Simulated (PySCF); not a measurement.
Two species compared at the same levels of theory.

First species: 2-chloro-3-methylpyrazine, C5H5ClN2.
InChI=1S/C5H5ClN2/c1-4-5(6)8-3-2-7-4/h2-3H,1H3

Second species: C₆H₁₁N.
SMILES: `CCN1CC=CC1`

Levels: PBE0/def2-SVPD for HOMO energy, LUMO energy, HOMO–LUMO gap and static isotropic polarisability; TDDFT PBE0/def2-SVPD for lowest singlet excitation; TDA PBE0/def2-SVPD for lowest triplet excitation (Tamm–Dancoff). Geometries: GFN2-xTB. Each species is one conformer at its optimised geometry, gas phase, non-relativistic unless stated; the electronic structure was computed with PySCF and density fitting.

(1) Which has the higher LUMO energy?

(2) Which has the higher static isotropic polarisability?

(3) Which of the two has the higher HOMO energy, and by how much?

(4) Which of the two has the higher S1 energy, and by how much?

(5) Which of the two has the higher T1 energy, and by how much?

(6) Which of the two has the higher HOMO–LUMO gap, and by how much?

Results:

(1) The second: 0.47 eV against -1.69 eV, a difference of 2.16 eV.

(2) The first: 84.8 au against 78.0 au, a difference of 6.8 au.

(3) The second: -5.90 eV against -7.65 eV, a difference of 1.75 eV.

(4) The second: 5.11 eV against 4.25 eV, a difference of 0.86 eV.

(5) The second: 4.25 eV against 3.55 eV, a difference of 0.70 eV.

(6) The second: 6.37 eV against 5.96 eV, a difference of 0.41 eV.

On the first: The 6 singlets span 4.25 to 6.32 eV, and their oscillator strengths add up to 0.29. No computed singlet falls in the visible range (750 to 380 nm, 1.65 to 3.26 eV); S1 lies 0.99 eV above its blue end.

On the second: The vertical singlet–triplet gap S1 − T1 is 0.86 eV (TDDFT singlet less Tamm–Dancoff triplet; S1: HOMO→LUMO, weight 0.99; T1: HOMO−1→LUMO, weight 0.57, beside HOMO→LUMO, weight 0.39). S1 lies 1.26 eV below the HOMO–LUMO gap; its leading configuration is HOMO→LUMO, weight 0.99.

Run times: of two timed runs behind this (TDDFT PBE0/def2-SVPD; inputs of 13 to 18 atoms), the shorter took 32 s of wall time and the longer 47 s, on one thread of Arm Neoverse V1 or Intel Xeon Platinum 8488C. The hosts were shared, so the times are rough.
